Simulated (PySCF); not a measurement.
## The 8-electron isoelectronic series, spin-free X2C

All values are computed (PySCF 2.14, energy differences of UHF-based or UKS calculations, no spin-orbit coupling). Each ion has its own even-tempered basis scaled to its charge (20s12p6d5f5g for the first); frozen: nothing. Ionisation energies in eV, correlation energies of the ion in mhartree.

```tsv
ion	configuration	UHF	LDA	PBE	PBE0	r2SCAN	MP2 (all electrons)	E_corr MP2	NIST (with spin-orbit, Breit and QED)
K¹¹⁺	[He] 2s2 2p4 (3P)	628.01	628.92	630.29	630.17	630.38	629.52	n/a	631.1 ± 0.9 (s)
Sr³⁰⁺	[He] 2s2 2p4 (3P)	3664.8	3662.8	3667.3	3667.1	3668.2	3666.4	-279.7	3664 ± 8 (s)
Rh³⁷⁺	[He] 2s2 2p4 (3P)	5428.8	5425.7	5431.5	5431.3	5432.8	5430.5	-287.4	5406 ± 11 (s)
Sb⁴³⁺	[He] 2s2 2p4 (3P)	7227.0	7222.8	7229.7	7229.5	7231.3	7228.6	-294.1	7167 ± 4 (t)
La⁴⁹⁺	[He] 2s2 2p4 (3P)	9296.2	9290.9	9299.0	9298.8	9300.9	9297.9	-300.7	9184 ± 4 (t)
Tm⁶¹⁺	[He] 2s2 2p4 (3P)	14281.0	14273.4	14284.1	14283.8	14286.8	14282.8	-319.1	13988 ± 12 (t)
Re⁶⁷⁺	[He] 2s2 2p4 (3P)	17216.9	17208.1	17220.2	17219.9	17223.3	17218.8	-330.0	16780 ± 40 (t)
Tl⁷³⁺	[He] 2s2 2p4 (3P)	20464.8	20454.8	20468.3	20467.9	20471.8	20466.7	-343.0	19840 ± 90 (t)
Fr⁷⁹⁺	[He] 2s2 2p4 (3P)	24039.5	24028.1	24043.2	24042.7	24047.2	24041.4	-358.6	23170 ± 140 (t)
Np⁸⁵⁺	[He] 2s2 2p4 (3P)	27957.9	27945.2	27962.0	27961.4	27966.4	27959.9	-377.3	26770 ± 220 (t)
Es⁹¹⁺	[He] 2s2 2p4 (3P)	32240.1	32226.1	32244.6	32243.9	32249.5	32242.1	-400.7	30700 ± 300 (t)
Db⁹⁷⁺	[He] 2s2 2p4 (3P)	36909.4	36894.1	36914.5	36913.7	36919.9	36911.5	-430.8	34800 ± 400 (t)
```

(1) Interpolate the row of Eu⁵⁵⁺.

Each ion has its own basis, so a series isn't perfectly smooth.

NIST values marked (s) are semi-empirical, (t) theoretical. Open shells are high-spin determinants of the terms that Hund's rules give; for the heavier ions, far from LS coupling, these are not the ground levels.

Spin-orbit coupling of the open shells is absent from the calculated values and included in NIST's; it grows fast with Z.

At high Z the X2C-1e correlation energies are inflated by the missing two-electron picture change in the 1s pairs.

## Answers

(1) configuration [He] 2s2 2p4 (3P); UHF 11644.4; LDA 11638.0; PBE 11647.4; PBE0 11647.1; r2SCAN 11649.6; MP2 (all electrons) 11646.1; E_corr MP2 -309.4; NIST (with spin-orbit, Breit and QED) 11457 ± 5 (t).
